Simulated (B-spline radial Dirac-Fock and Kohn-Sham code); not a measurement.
**Magnetic form factor of the 5f shell of Am¹⁰⁺**

System: Am¹⁰⁺, [Xe] 4f14 5d10 5f3 6s2 6p2.

Calculated with an atomic code on a B-spline grid, using Dirac-Fock orbitals of the configuration average with a finite nucleus. ⟨j_K⟩ is the integral of the 5f radial density with the spherical Bessel function j_K(4πsr), s = sin θ/λ.

| s (Å⁻¹) | ⟨j0⟩ | ⟨j2⟩ | ⟨j4⟩ | ⟨j6⟩ |
| --- | --- | --- | --- | --- |
| 0 | 1.0000 | 0.0000 | 0.0000 | 0.0000 |
| 0.05 | 0.9778 | 0.0088 | 0.0000 | 0.0000 |
| 0.1 | 0.9140 | 0.0338 | 0.0005 | 0.0000 |
| 0.15 | 0.8162 | 0.0705 | 0.0022 | 0.0000 |
| 0.2 | 0.6956 | 0.1130 | 0.0062 | 0.0002 |
| 0.25 | 0.5645 | 0.1548 | 0.0135 | 0.0007 |
| 0.3 | 0.4344 | 0.1904 | 0.0241 | 0.0019 |
| 0.35 | 0.3147 | 0.2159 | 0.0379 | 0.0040 |
| 0.4 | 0.2116 | 0.2294 | 0.0537 | 0.0073 |
| 0.45 | 0.1283 | 0.2311 | 0.0701 | 0.0121 |
| 0.5 | 0.0651 | 0.2223 | 0.0858 | 0.0182 |
| 0.6 | -0.0077 | 0.1830 | 0.1101 | 0.0334 |
| 0.7 | -0.0290 | 0.1312 | 0.1208 | 0.0498 |
| 0.8 | -0.0227 | 0.0822 | 0.1179 | 0.0638 |
| 0.9 | -0.0062 | 0.0436 | 0.1050 | 0.0729 |
| 1 | 0.0106 | 0.0174 | 0.0867 | 0.0764 |
| 1.1 | 0.0232 | 0.0022 | 0.0670 | 0.0748 |
| 1.2 | 0.0306 | -0.0047 | 0.0485 | 0.0693 |
| 1.4 | 0.0323 | -0.0039 | 0.0202 | 0.0521 |
| 1.6 | 0.0247 | 0.0038 | 0.0046 | 0.0337 |

Radial moments of the shell: ⟨r²⟩ = 1.218, ⟨r⁴⟩ = 2.346, ⟨r⁶⟩ = 6.613 in powers of bohr.
